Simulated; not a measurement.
A nudged elastic band was laid between two geometries of AlH$_{7}$N$_{2}$O (11 atoms, charge 0, multiplicity 1).

These are results of RKS B3LYP-D4/6-31G*, not measurements.

- movable images: 7
- climbing image: yes
- spring: 5.0 eV/Å²
- optimiser: quadratic models (default)
- start path: through a guess of the saddle point
- force threshold: 0.05 eV/Å
- iteration limit: 53
- end points: relaxed

First end point:

```xyz
11
Properties=species:S:1:pos:R:3
Al -0.170 -0.044 0.123
H -0.185 -1.030 1.378
N 1.499 0.406 -0.583
H 2.282 -0.203 -0.363
H 1.575 0.642 -1.570
N -1.570 -0.036 -0.997
H -2.509 -0.294 -0.720
H -1.597 0.432 -1.895
O 0.084 1.745 1.092
H 0.980 1.724 0.629
H 0.242 1.627 2.044
```

Last end point:

```xyz
11
Properties=species:S:1:pos:R:3
Al 0.002 0.699 -0.567
H 0.046 -0.019 3.192
N 1.562 0.070 -1.148
H 1.661 -0.698 -1.800
H 2.474 0.421 -0.886
N -1.539 0.090 -1.204
H -1.653 -0.597 -1.937
H -2.439 0.409 -0.872
O -0.100 1.920 0.639
H 0.683 2.234 1.105
H -0.066 0.441 2.616
```

Question: What changes between the two ends?

Answer: Bonds broken: Al1–H2, O9–H11. Bonds formed: H2–H11. AlH7N2O becomes AlH5N2O + H2.

Question: Give the energies along the band, and the barrier.

Answer: The forces met the threshold. The highest image is number 3 of 0 to 8, 19.4 kcal/mol above the first end and 28.5 kcal/mol above the last; the last end lies 9.1 kcal/mol below the first. The profile has 3 maxima (images 1, 3, 6) with wells between them (images 2, 5): this band takes more than one step, which may be the mechanism or a detour left from its start path. A vibrational analysis at the climbing image gives one clearly imaginary mode, 1261i cm⁻¹: a first-order saddle point. The orbitals stay closed-shell, which can raise the energy where a bond breaks towards radicals; this wasn't checked here.

```csv
image,path coordinate (Å),energy (kcal/mol),Al1–H2 (Å),O9–H11 (Å),H2–H11 (Å)
0,0.00,0.0,1.60,0.97,2.77
1,1.72,6.2,1.61,0.97,2.55
2,3.45,1.4,1.60,0.97,2.49
3,5.17,19.4,1.80,1.22,1.08
4,6.43,-7.1,2.81,2.26,0.75
5,7.70,-9.0,3.72,2.48,0.74
6,8.97,-5.7,3.75,2.45,0.75
7,10.23,-7.4,3.75,2.51,0.75
8,11.49,-9.1,3.83,2.47,0.75
```

Question: What is the geometry of the highest image?

Answer: 
```xyz
11
Properties=species:S:1:pos:R:3:forces:R:3
Al -0.028 0.346 -0.074 0.00 0.00 0.00
H -0.220 -0.234 1.621 0.00 0.00 0.00
N 1.555 0.185 -0.888 0.01 0.00 0.00
H 1.755 -0.563 -1.541 0.00 0.00 0.00
H 2.415 0.654 -0.637 0.00 0.00 0.00
N -1.528 -0.100 -0.921 0.00 0.00 0.00
H -2.384 -0.375 -0.458 0.00 0.00 0.00
H -1.690 0.036 -1.910 0.00 0.00 0.00
O 0.000 1.866 1.051 -0.01 0.01 0.00
H 0.851 2.315 1.191 0.00 0.00 0.00
H -0.093 0.838 1.702 0.00 -0.01 0.00
```

Run time: 7.7 min on 1 thread of Arm Neoverse V2, on a shared host, peak memory 0.15 GiB.
